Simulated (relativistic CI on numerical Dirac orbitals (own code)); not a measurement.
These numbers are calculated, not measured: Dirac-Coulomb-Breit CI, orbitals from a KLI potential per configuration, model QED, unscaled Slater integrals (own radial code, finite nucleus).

The strongest absorption lines from the ground level of an ion, among the configurations computed and to levels below about 306 eV (vacuum wavelength in Å, gf): 41.491 (3.7), 41.499 (24), 41.599 (28), 41.663 (11), 41.771 (1.2), 51.425 (2.8), 52.093 (2), 52.436 (1.6).

Question: Which ion is it?
A. Mc43+
B. Rg37+
C. Mc39+
D. Mc41+

Answer: D. Mc41+ has 74 electrons and the ground level 5s²5p⁶5d⁶ ³F4; the strongest line goes to 5s²5p⁶5d⁵5f ³G°5. The pattern of lines fixes the number of electrons, and along that sequence the line energies rise steadily with the charge (about as its square where n changes within one kind of shell, about linearly where n is kept but much faster in heavy ions where fine structure, which grows about as Z⁴, sets the gap, and irregularly where shells cross), which fixes Z. Configurations outside the model, such as inner-shell arrays, can give stronger lines. At this charge energies of transitions that change n are usually good to better than 1 %, and those within a shell (Δn = 0) to a few per cent.

LS names give the leading component of a level, which can be under half, so a name can repeat, a term be missing and a line seem to break the LS rules.

The run behind this took 1.8 s on one thread (processor not recorded).
